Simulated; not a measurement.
Pu, 94 electrons, occupied as [Rn] 5f6 7s1 7p1 (not the ground configuration). All-electron calculation, Dirac Kohn-Sham, PBEsol, spin-unpolarised, spherical densities, point nucleus; open shells fill j = l - 1/2 first. Program: a radial shooting solver on a logarithmic mesh with Libxc functionals.

Normalised radial functions P(r) = r R(r) (large component), r in bohr:

```
   r/bohr * 6s1/2, o 7s1/2, + 7p1/2 (the largest magnitude, 0.995, reaches the edge; | marks zero, & curves that meet)
 0.001045                             +o*
 0.001236                             +o*
 0.001462                             +o*
 0.001729                             +o *
 0.002045                             +o *
 0.002419                             +o *
 0.002862                             +o *
 0.003386                             +o *
 0.004005                             +o  *
 0.004738                             +o  *
 0.005604                             +o  *
  0.00663                             |& *
  0.00778                             |& *
 0.009203                             |& *
  0.01089                             |&*
  0.01288                             o&
  0.01523                             &+
  0.01802                           * o+
  0.02132                          * o|+
  0.02522                         *  o|+
  0.02983                        *  o |+
  0.03529                        *  o |+
  0.04174                        *  o |+
  0.04938                          * o+
  0.05841                            *&
   0.0691                            +|o*
  0.08174                            +| o  *
  0.09669                           + | o    *
   0.1144                            +| o    *
   0.1353                            +|o  *
   0.1601                            *&
   0.1893                       *   o | +
    0.224                   *      o  | +
   0.2649                   *      o  | +
   0.3134                        *   o|+
   0.3708                            +|o  *
   0.4386                           + |   o       *
   0.5188                          +  |    o         *
   0.6137                          +  |  o        *
    0.726                            +o *
   0.8588                   *     o   | +
    1.016        *             o      |   +
    1.202  *                   o      |    +
    1.422  *                     o    |    +
    1.668       *                    o|  +
    1.973             *               +    o
    2.334                    *    +   |         o
    2.762                     +  *    |             o
    3.267                  +        * |              o
    3.864                 +          *|              o
    4.571                +            *            o
    5.407                 +           *         o
    6.397                   +         *      o
    7.567                     +       *   o
    8.951                        +    * o
    10.59                          +  *o
    12.53                           + &
    14.82                            +&
    17.53                             &
    20.73                             &
```

6s1/2: eigenvalue -49.640 eV, 5 radial nodes at r = 0.0148, 0.0612, 0.157, 0.346, 0.748 bohr, <r> = 1.42 bohr, 90 % of the charge inside 2.02 bohr. 7s1/2: eigenvalue -4.531 eV, 6 radial nodes at r = 0.0148, 0.0612, 0.157, 0.344, 0.729, 1.70 bohr, <r> = 4.06 bohr, 90 % of the charge inside 5.97 bohr. 7p1/2: eigenvalue -1.902 eV, 5 radial nodes at r = 0.0504, 0.149, 0.346, 0.767, 1.94 bohr, <r> = 5.38 bohr, 90 % of the charge inside 8.04 bohr.

Timing: the calculation behind this took 0.24 s of wall time on one thread (processor not recorded).
